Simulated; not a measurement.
Geometry optimisation, DFT PBE-D3(BJ), scalar-relativistic, plane waves, PAW.

input.yaml

```yaml
crystal:
  lattice:
    - [11.518769, 0.0, 0.0]
    - [3.83959, 6.650365, 0.0]
    - [0.0, 0.0, 19.128765]
  atoms:
    - { symbol: H, position: [0.1111111, 0.1666667, 0.0522773] }
    - { symbol: H, position: [0.4444444, 0.1666667, 0.0522773] }
    - { symbol: H, position: [0.7777778, 0.1666667, 0.0522773] }
    - { symbol: H, position: [0.1111111, 0.6666667, 0.0522773] }
    - { symbol: H, position: [0.4444444, 0.6666667, 0.0522773] }
    - { symbol: H, position: [0.7777778, 0.6666667, 0.0522773] }
    - { symbol: Si, position: [0.1111111, 0.1666667, 0.1306932] }
    - { symbol: Si, position: [0.4444444, 0.1666667, 0.1306932] }
    - { symbol: Si, position: [0.7777778, 0.1666667, 0.1306932] }
    - { symbol: Si, position: [0.1111111, 0.6666667, 0.1306932] }
    - { symbol: Si, position: [0.4444444, 0.6666667, 0.1306932] }
    - { symbol: Si, position: [0.7777778, 0.6666667, 0.1306932] }
    - { symbol: Si, position: [-0.1111111, 0.3333333, 0.1716657] }
    - { symbol: Si, position: [0.2222222, 0.3333333, 0.1716657] }
    - { symbol: Si, position: [0.5555556, 0.3333333, 0.1716657] }
    - { symbol: Si, position: [-0.1111111, 0.8333333, 0.1716657] }
    - { symbol: Si, position: [0.2222222, 0.8333333, 0.1716657] }
    - { symbol: Si, position: [0.5555556, 0.8333333, 0.1716657] }
    - { symbol: Si, position: [-0.1111111, 0.3333333, 0.2945832] }
    - { symbol: Si, position: [0.2222222, 0.3333333, 0.2945832] }
    - { symbol: Si, position: [0.5555556, 0.3333333, 0.2945832] }
    - { symbol: Si, position: [-0.1111111, 0.8333333, 0.2945832] }
    - { symbol: Si, position: [0.2222222, 0.8333333, 0.2945832] }
    - { symbol: Si, position: [0.5555556, 0.8333333, 0.2945832] }
    - { symbol: Si, position: [0.0, 0.0, 0.3355556] }
    - { symbol: Si, position: [0.3333333, 0.0, 0.3355556] }
    - { symbol: Si, position: [0.6666667, 0.0, 0.3355556] }
    - { symbol: Si, position: [0.0, 0.5, 0.3355556] }
    - { symbol: Si, position: [0.3333333, 0.5, 0.3355556] }
    - { symbol: Si, position: [0.6666667, 0.5, 0.3355556] }
    - { symbol: F, position: [0.3333333, 0.0, 0.4249498] }
    - { symbol: F, position: [0.6666667, 0.0, 0.4249498] }
    - { symbol: F, position: [0.0, 0.5, 0.4249498] }
    - { symbol: F, position: [0.3333333, 0.5, 0.4249498] }
    - { symbol: F, position: [0.6666667, 0.5, 0.4249498] }
    - { symbol: P, position: [0.8265915, 0.7573302, 0.4087438], spin: 1.0 }
    - { symbol: H, position: [0.6849508, 0.8451491, 0.4198789] }
    - { symbol: H, position: [0.9096859, 0.5448741, 0.4198789] }
    - { symbol: H, position: [0.8851378, 0.8819675, 0.4198789] }
magnetization:
  spin_polarized: true
basis:
  ecutwfc: 420.0
kpoints:
  mp_grid: { grid: [1, 2, 1] }
hamiltonian:
  xc: pbe
  dispersion: d3bj
  pseudopotentials: { kind: paw, paw: { folder: soft_1 } }
scf:
  occupations: { method: fermi_dirac, width: 0.02 }
  lower_state_search: "off"
relax:
  f_tol: 0.03
  max_steps: 60
  adjacent_minimum: "off"
  constraints: [{ sites: [0, 1, 2, 3, 4, 5, 6, 7, 8, 9, 10, 11] }]
output:
  write_density: true
  write_potential: true
  elf: true
  volumetric_format: npy
```

Command:

```bash
$ dft run input.yaml --threads 4 --pin off --max-ram 10240MiB --backend cpu --events-out ev --progress --plain --runs-dir out
```

**Question.** Where does it end, and by what steps?

**Answer.** It converged. The force dipped under the threshold on the way, but the program's further checks kept it going. Limits of this set-up: coarse k mesh, thin slab, slab without dipole correction. After 19 steps the energy has fallen by 12.458 eV; H39 moved furthest, 2.20 Å. The start is strongly strained (largest force component 12 eV/Å), so its close contacts needn't be bonds. Parted: Si22–P36 (2.46 → 4.07 Å), Si27–P36 (2.32 → 3.55 Å), Si28–P36 (2.43 → 3.51 Å), F32–P36 (1.88 → 2.81 Å), F33–H38 (0.92 → 2.92 Å).

```
step  energy less start (eV)  largest force component (eV/Å)  accepted
   0                  0.0000                          11.638       yes
   1                 -4.2713                           7.864       yes
   2                 -6.7478                           4.212       yes
   3                 -8.2718                           1.670       yes
   4                 -9.4333                           1.693       yes
   5                -10.1591                           1.706       yes
   6                -10.7742                           1.430       yes
   7                -11.2717                           0.742       yes
   8                -11.6467                           0.446       yes
   9                -11.9108                           0.301       yes
  10                -12.0896                           0.221       yes
  11                -12.2270                           0.183       yes
  12                -12.3256                           0.119       yes
  13                -12.3921                           0.113       yes
  14                -12.4289                           0.123       yes
  15                -12.4494                           0.079       yes
  16                -12.4565                           0.058       yes
  17                -12.4581                           0.057       yes
  18                -12.4584                           0.014       yes
  19                -12.4584                           0.014       yes
```

```xyz
39
Lattice="11.5188 0.0000 0.0000 3.8396 6.6504 0.0000 0.0000 0.0000 19.1288" Properties=species:S:1:pos:R:3
H 1.920 1.108 1.000
H 5.759 1.108 1.000
H 9.599 1.108 1.000
H 3.840 4.434 1.000
H 7.679 4.434 1.000
H 11.519 4.434 1.000
Si 1.920 1.108 2.500
Si 5.759 1.108 2.500
Si 9.599 1.108 2.500
Si 3.840 4.434 2.500
Si 7.679 4.434 2.500
Si 11.519 4.434 2.500
Si -0.002 2.226 3.293
Si 3.844 2.215 3.222
Si 7.674 2.221 3.192
Si 1.914 5.540 3.285
Si 5.761 5.541 3.256
Si 9.601 5.540 3.282
Si -0.005 2.230 5.673
Si 3.846 2.209 5.546
Si 7.666 2.232 5.497
Si 1.912 5.543 5.657
Si 5.752 5.544 5.605
Si 9.608 5.539 5.651
Si 0.001 0.001 6.319
Si 3.833 0.009 6.349
Si 7.677 0.063 6.348
Si 1.960 3.307 6.372
Si 5.758 3.316 6.316
Si 9.546 3.306 6.358
F 3.813 0.033 7.978
F 7.683 0.351 7.957
F 2.247 3.152 7.976
F 5.772 3.273 7.942
F 9.240 3.137 7.956
P 11.482 4.406 9.039
H 10.419 5.028 9.751
H 11.473 3.197 9.792
H 12.532 5.022 9.777
```

Run time: 6.8 min on 4 threads of Arm Neoverse V1, on a shared host, peak memory 3 GiB.
